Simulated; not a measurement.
The californium ion Cf33+, configuration [Kr] 4d10 4f14 5s2 5p3. Method: non-relativistic Kohn-Sham, MS2 meta-GGA, spin-unpolarised, spherical densities, point nucleus; meta-GGA in the generalised Kohn-Sham scheme; relativity is left out, which matters for an element this heavy; computed with a radial shooting solver on a logarithmic mesh with Libxc functionals.

Normalised radial functions P(r) = r R(r), r in bohr:

r               4p
0.0005831   0.0016
0.000863    0.0035
0.001277    0.0075
0.00189     0.0159
0.002797    0.0334
0.00414     0.0684
0.006127    0.1355
0.009067    0.2555
0.01342     0.4462
0.01986     0.6898
0.02939     0.8641
0.04349     0.6910
0.06437    -0.0849
0.09526    -1.0759
0.141      -0.9445
0.2086      0.8261
0.3088      2.0651
0.457       1.2826
0.6763      0.2660
1.001       0.0136
1.481       0.0001

4p: eigenvalue -2154.5 eV, 2 radial nodes at r = 0.0623, 0.178 bohr, <r> = 0.330 bohr, 90 % of the charge inside 0.473 bohr.

Time and hardware: the run behind this took 0.09 s (wall time) on one thread of Arm Neoverse V2. The host was shared with other jobs.
